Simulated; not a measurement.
Results of a calculation; reference values are marked as such.
Species: Pb4+. Configuration: [Xe] 4f14 5d10 (the NIST ground configuration). Level of theory: Dirac Kohn-Sham, PBE, spin-unpolarised, spherical densities, finite nucleus; Fermi nuclear charge, rms radius 5.5012 fm (a radial shooting solver on a logarithmic mesh with Libxc functionals).

Unscreened Slater integrals over Kohn-Sham orbitals (eV). Large and small components are both included.

integral,value
"F0(5d5/2,5d5/2)",19.228
"F2(5d5/2,5d5/2)",10.115
"F4(5d5/2,5d5/2)",6.7715
"F0(5d5/2,5d3/2)",19.521
"F2(5d5/2,5d3/2)",10.259
"G2(5d5/2,5d3/2)",10.242
"G4(5d5/2,5d3/2)",6.8600
"F0(5d5/2,5p3/2)",21.318
"F2(5d5/2,5p3/2)",10.881
"G1(5d5/2,5p3/2)",13.388
"G3(5d5/2,5p3/2)",8.3418
"F0(5d5/2,5p1/2)",21.974
"G3(5d5/2,5p1/2)",7.6569
"F0(5d3/2,5d3/2)",19.831
"F2(5d3/2,5d3/2)",10.430
"F0(5d3/2,5p3/2)",21.741
"F2(5d3/2,5p3/2)",11.222
"G1(5d3/2,5p3/2)",14.001
"G3(5d3/2,5p3/2)",8.7268
"F0(5d3/2,5p1/2)",22.450
"G1(5d3/2,5p1/2)",13.061
"F0(5p3/2,5p3/2)",24.424
"F2(5p3/2,5p3/2)",13.181
"F0(5p3/2,5p1/2)",25.511
"G2(5p3/2,5p1/2)",13.327
"F0(5p1/2,5p1/2)",26.822

Time and hardware: the calculation behind this took 0.2 s of wall time on one thread (processor not recorded).
